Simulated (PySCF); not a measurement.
Here is a job for PySCF.
```python
from pyscf import gto, scf, dft

mol = gto.M(
    atom='''
C    -0.71383820    0.05340766   -0.14623816
N     0.64268006   -0.04802632    0.15629072
H    -1.30378940   -0.82750337    0.02165825
H    -1.16517043    1.01349598    0.01736352
H     1.18967095    0.75232861   -0.12976755
H     1.06355764   -0.92258292   -0.12586027
''',
    basis='6-31g*',
    spin=1,
    verbose=4,
)

mf = dft.UKS(mol)
mf.xc = 'pbe0'
mf.kernel()
mf.analyze()
```

### Question
What is the computed dipole moment (PBE0/6-31G* (PySCF))?

### Answer
1.18 D

### Question
Estimate the total energy that PBE0/6-31G* returns for this input.

### Answer
-95.0761 Eh

### Question
Give the nuclear repulsion energy at the level PBE0/6-31G*.

### Answer
37.2576 Eh

### Question
What is the computed number of basis functions (PBE0/6-31G*)?

### Answer
36

### Question
Give the HOMO energy at the level PBE0/6-31G*.

### Answer
-4.07 eV

These values belong to the state on which the SCF converged, which isn't shown to be the lowest.
